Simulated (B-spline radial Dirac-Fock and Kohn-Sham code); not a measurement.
# Neutral protactinium: differential elastic cross section for electrons at 911 eV

The computed values come from a radial B-spline solver: relativistic (Dirac) partial waves in the static field of the Dirac-Fock atom with Furness-McCarthy exchange, without polarisation or absorption potentials.

| θ (°) | dσ/dΩ (Å²/sr) | Sherman function |
| --- | --- | --- |
| 5 | 38.7 | 0.000 |
| 10 | 7.46 | 0.000 |
| 15 | 2.28 | -0.005 |
| 20 | 0.989 | -0.014 |
| 25 | 0.517 | -0.015 |
| 30 | 0.311 | 0.004 |
| 35 | 0.227 | 0.041 |
| 40 | 0.188 | 0.068 |
| 45 | 0.153 | 0.076 |
| 50 | 0.110 | 0.061 |
| 55 | 0.0656 | 0.009 |
| 60 | 0.0323 | -0.141 |
| 65 | 0.0207 | -0.330 |
| 70 | 0.0314 | -0.183 |
| 75 | 0.0549 | -0.035 |
| 80 | 0.0761 | 0.042 |
| 85 | 0.0825 | 0.093 |
| 90 | 0.0694 | 0.144 |
| 95 | 0.0427 | 0.220 |
| 100 | 0.0155 | 0.381 |
| 105 | 0.00195 | 0.298 |
| 110 | 0.00999 | -0.521 |
| 115 | 0.0378 | -0.266 |
| 120 | 0.0739 | -0.175 |
| 125 | 0.102 | -0.131 |
| 130 | 0.110 | -0.108 |
| 135 | 0.0929 | -0.098 |
| 140 | 0.0577 | -0.103 |
| 145 | 0.0215 | -0.151 |
| 150 | 0.00384 | -0.375 |
| 155 | 0.0196 | -0.031 |
| 160 | 0.0719 | -0.006 |
| 165 | 0.150 | -0.004 |
| 170 | 0.234 | -0.003 |
| 175 | 0.297 | -0.001 |

The total elastic cross section is 4.68 Å², the first transport cross section 0.831 Å² and the second, weighted with (3/2) sin²θ, 0.904 Å². The mean deflection is ⟨1 − cos θ⟩ = 0.178, and 7.3 % of the collisions scatter beyond 90°.

On this grid of angles the cross section has minima near 65°, 105°, 150°, from interference among the few low partial waves with large phase shifts.
